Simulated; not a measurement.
`F[CH]([SiH3])[ZnH]` + `N[SiH3]` → `[SiH3]N[SiH3]` + `F[CH2][ZnH]` at 400 K and 1 bar (ligand exchange at the Si–C bond).

Computed with an electronic-structure code on PBE0-D4/def2-TZVP structures; ΔE is electronic, products minus reactants. CBS: MP2 limit from def2 TZ/QZ plus the TZ coupled-cluster correction, frozen cores. This one scheme is used for every species. Scalar relativity is left out up to krypton.

| species | CCSD(T)/CBS energy (Eh) | H − E (kJ/mol) | S (J/(mol·K)) |
| --- | --- | --- | --- |
| `F[CH]([SiH3])[ZnH]` | -2208.26193 | 161.5 | 375.5 |
| `N[SiH3]` | -346.80422 | 153.0 | 285.3 |
| `[SiH3]N[SiH3]` | -637.10515 | 203.4 | 366.7 |
| `F[CH2][ZnH]` | -1917.98456 | 112.6 | 308.0 |

H − E and S are ideal-gas, rigid-rotor, harmonic terms from PBE0-D4/def2-TZVP, for one conformer and one mirror image of each species. 1 Eh = 2625.50 kJ/mol, R = 8.31446 J/(mol·K).

Problem. By hand: ΔE, ΔH, ΔS and ΔG.

Solution. ΔE = (-637.10515) + (-1917.98456) − (-2208.26193) − (-346.80422) = -0.02356 Eh = -61.9 kJ/mol. Δ(H − E) = 203.4 + 112.6 − 161.5 − 153.0 = 1.5, so ΔH = -60.4 kJ/mol. ΔS = 366.7 + 308.0 − 375.5 − 285.3 = 13.9 J/(mol·K). ΔG = -60.4 − 400 × (13.9)/1000 = -66.0 kJ/mol.

Problem. By hand: the equilibrium constant, and the temperature at which ΔG would vanish if ΔH and ΔS stayed fixed.

Solution. log₁₀ K = −ΔG/(RT ln 10) = 8.6. ΔH and −TΔS have one sign here, so there is no such temperature.

The number of gas molecules stays the same, so ΔS is small and ΔH decides. A doubt of 5 kJ/mol in ΔE shifts log₁₀ K by 0.7 here. Other conformers and mirror images would add mixing entropy, several J/(mol·K) or more a flexible species. Modes under 60 cm⁻¹, often nearly free rotors, make the harmonic entropy too high. These are equilibria of isolated gas molecules and say nothing of rates. Largest T1 diagnostic: 0.015 (customary marks: 0.02 for closed shells, 0.045 for open ones).

Wall-clock times of runs on species here (6 to 10 atoms): PBE0-D4/def2-TZVP relaxation (4 runs), 4 to 63 s each; PBE0-D4/def2-TZVP vibrational analysis (4 runs), 15 s to 2.8 min each. They ran on 2 to 4 threads of Arm Neoverse V2 or Intel Xeon Platinum 8175M (where recorded). Some hosts were shared, and the program was a development build.
